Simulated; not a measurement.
Values are calculated unless marked as measured or tabulated.
Valence configurations of Cf+ (all share [Rn]). Level of theory: scalar-relativistic Kohn-Sham, PBE, spin-unpolarised, spherical densities, finite nucleus; Fermi nuclear charge, rms radius 5.84 fm (estimated from 0.836 A^(1/3) + 0.57 fm) (a radial shooting solver on a logarithmic mesh with Libxc functionals). Energies are relative to 5f10 7s1; eigenvalues in eV.

valence,E (eV),e(5f),e(6d),e(7p),e(7s)
5f10 7s1,0.000,-10.708,-,-,-9.333
5f11,0.326,-6.010,-,-,-
5f10 6d1,2.948,-9.748,-5.874,-,-
5f9 7s2,3.433,-16.260,-,-,-10.770
5f10 7p1,4.277,-12.379,-,-6.007,-
5f9 6d1 7s1,5.749,-14.904,-7.731,-,-10.159
5f9 7s1 7p1,8.385,-17.902,-,-6.691,-11.727
5f9 6d1 7p1,10.442,-16.509,-8.941,-6.351,-
5f9 7p2,13.493,-19.459,-,-7.390,-
5f7 6d1 7p3,43.066,-31.508,-15.596,-8.846,-

NIST lists [Rn] 5f10 7s1 as the ground configuration; this level of theory agrees among the configurations tried. The energies are those of spherical spin-averaged densities, not of single terms.

Time and hardware: 10 timed runs behind this took 0.24 to 0.28 s of wall time each (median 0.25 s), on one thread (processor not recorded).
